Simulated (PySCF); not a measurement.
# Y(CH3)3: from a saddle point downhill

PySCF 2.14.0, RKS PBE0, Y def2-SVP with ECP28, C def2-SVP, H def2-SVP; non-relativistic Hamiltonian with scalar-relativistic core potentials where named; density fitting; no spin-orbit coupling. Relaxed within the symmetry of its start, the geometry (C3h) is

```xyz
13

Y     0.0000    0.0000    0.0000
C     2.3592   -0.0112    0.0000
H     2.7889    0.5127   -0.8785
H     2.7889    0.5127    0.8785
H     2.8092   -1.0234    0.0000
C    -1.1699    2.0487    0.0000
H    -1.8385    2.1589   -0.8785
H    -1.8385    2.1589    0.8785
H    -0.5183    2.9446    0.0000
C    -1.1893   -2.0375    0.0000
H    -0.9504   -2.6716   -0.8785
H    -0.9504   -2.6716    0.8785
H    -2.2909   -1.9212    0.0000
```

and its lowest harmonic modes are -71, -42, -42, -36, 106, 106 cm⁻¹ (negative: unstable). It was moved along the lowest mode and relaxed again, within the group C3 that the move left.

Task: Where does it end, and how much lower?

Result: In C3, 0.070 eV lower, after 20 steps:
```xyz
13

Y     0.0000    0.0000   -0.6882
C     2.2227   -0.0089    0.0423
H     2.9544    0.3583   -0.7053
H     2.3360    0.6543    0.9225
H     2.5722   -1.0112    0.3572
C    -1.1037    1.9294    0.0423
H    -1.7875    2.3794   -0.7053
H    -1.7347    1.6959    0.9225
H    -0.4104    2.7331    0.3572
C    -1.1191   -1.9205    0.0423
H    -1.1669   -2.7377   -0.7053
H    -0.6013   -2.3502    0.9225
H    -2.1618   -1.7220    0.3572
```

Task: How do the contacts change?

Result: 
```
     contact  saddle (Å)  end (Å)
 Y1–C2 (CH3)       2.359    2.340
 Y1–C6 (CH3)       2.359    2.340
Y1–C10 (CH3)       2.359    2.340
```


Task: Is the end a minimum?

Result: Yes, as far as the noise of the softest modes lets one tell (those above −25 cm⁻¹ count as noise); lowest modes 12, 12, 18, 73, 108, 108 cm⁻¹.

State: singlet.

Run times: 4 timed runs behind this (inputs of 13 atoms) took 50 s to 3 min of wall time each, on 2 threads of AMD EPYC 7R43 (Zen 3). The hosts were shared with other jobs.
